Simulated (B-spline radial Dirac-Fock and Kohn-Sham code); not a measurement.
# The Pr-like isoelectronic sequence (59 electrons), Z = 73 to 91

The computed values come from a radial finite-basis atomic code: Dirac-Fock energy differences between relaxed states, corrected for Breit and QED terms. Binding energies in eV, tabulated ground configurations. The model has no electron correlation.

```csv
ion,configuration,1s,3p1/2,3p3/2,3d3/2,outermost level,NIST ionisation energy
Ta¹⁴⁺,[Kr] 4d10 4f11 5s2,67732.6,2790.4,2516.3,2112.2,324.0 (4f),–
W¹⁵⁺,[Kr] 4d10 4f11 5s2,69877.7,2929.9,2636.8,2224.2,359.7 (5s),361.9 ± 1.5
Re¹⁶⁺,[Kr] 4d10 4f11 5s2,72066.6,3074.0,2760.7,2339.5,393.7 (5s),–
Os¹⁷⁺,[Kr] 4d10 4f12 5s1,74288.2,3207.4,2872.7,2443.3,425.7 (5s),436 ± 22
Hg²¹⁺,[Kr] 4d10 4f13,83662.3,3827.7,3395.3,2931.3,618.5 (4f),590 ± 30
Tl²²⁺,[Kr] 4d10 4f13,86126.6,3998.4,3538.2,3065.3,670.5 (4f),640 ± 30
Pb²³⁺,[Kr] 4d10 4f13,88639.6,4174.0,3684.5,3202.7,724.2 (4f),690 ± 30
Bi²⁴⁺,[Kr] 4d10 4f13,91202.5,4354.6,3834.1,3343.4,779.8 (4f),750 ± 40
Po²⁵⁺,[Kr] 4d10 4f13,93815.6,4540.3,3987.2,3487.5,837.1 (4f),800 ± 40
At²⁶⁺,[Kr] 4d10 4f13,96482.1,4731.1,4143.7,3634.9,896.2 (4f),860 ± 40
Rn²⁷⁺,[Kr] 4d10 4f13,99196.7,4927.1,4303.6,3785.7,957.1 (4f),920 ± 50
Fr²⁸⁺,[Kr] 4d10 4f13,101968.9,5128.5,4466.9,3939.8,1019.7 (4f),980 ± 50
Ra²⁹⁺,[Kr] 4d10 4f13,?,?,?,?,?,?
Ac³⁰⁺,[Kr] 4d10 4f13,107680.5,5547.5,4803.7,4258.2,1150.2 (4f),1100 ± 50
Th³¹⁺,[Kr] 4d10 4f13,110616.9,5765.3,4977.3,4422.4,1218.1 (4f),1160 ± 60
Pa³²⁺,[Kr] 4d10 4f13,113619.9,5988.9,5154.2,4590.0,1287.7 (4f),1220 ± 60
```

Q: Fill in the row of Ra²⁹⁺.

A: 1s 104795.3, 3p1/2 5335.2, 3p3/2 4633.6, 3d3/2 4097.3, outermost 1084.1 (4f), NIST 1040 ± 50 eV.

NIST's values are for the lowest levels; a dash marks a value that is missing or belongs to another shell. Their kind here: semi-empirical, theoretical. Where a p, d or f shell is open in either ion the computed value averages over both j values and all terms, while the table refers to the lowest levels; that difference holds spin-orbit splitting (largest in heavy or highly charged ions), term energies where several electrons share open shells, and correlation, and it can reach 10 % or more.
